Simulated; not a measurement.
Results of a calculation; reference values are marked as such.
All-electron atom: Rg in [Rn] 5f12 6d10 7s1 7p2 (a chosen configuration; the ground configuration is not known). Level of theory: Dirac Kohn-Sham, LDA (Slater exchange, Perdew-Wang correlation), spin-unpolarised, spherical densities, point nucleus; open shells are shared between the two j in proportion to 2j + 1 (a radial shooting solver on a logarithmic mesh with Libxc functionals).

Spin-orbit splittings of the eigenvalues, e(l+1/2) - e(l-1/2), with zeta = 2 splitting/(2l+1) and mean radii in bohr:

shell  occ.  splitting (eV)  zeta (eV)  <r> j=l-1/2  <r> j=l+1/2
2p        6           10340       6896      0.03182      0.04510
3p        6            2497       1665       0.1003       0.1239
3d       10           429.0      171.6       0.1057       0.1121
4p        6           709.0      472.6       0.2283       0.2717
4d       10           114.9      45.94       0.2631       0.2747
4f       14           33.68      9.623       0.2539       0.2593
5p        6           203.3      135.5       0.4683       0.5534
5d       10           28.97      11.59       0.5852       0.6105
5f       12           6.134      1.753       0.7063       0.7224
6p        6           43.70      29.14       0.9977        1.222
6d       10           3.606      1.442        1.580        1.699
7p        2           3.303      2.202        2.921        4.104

Timing: the run behind this needed 0.27 s on one thread (processor not recorded).
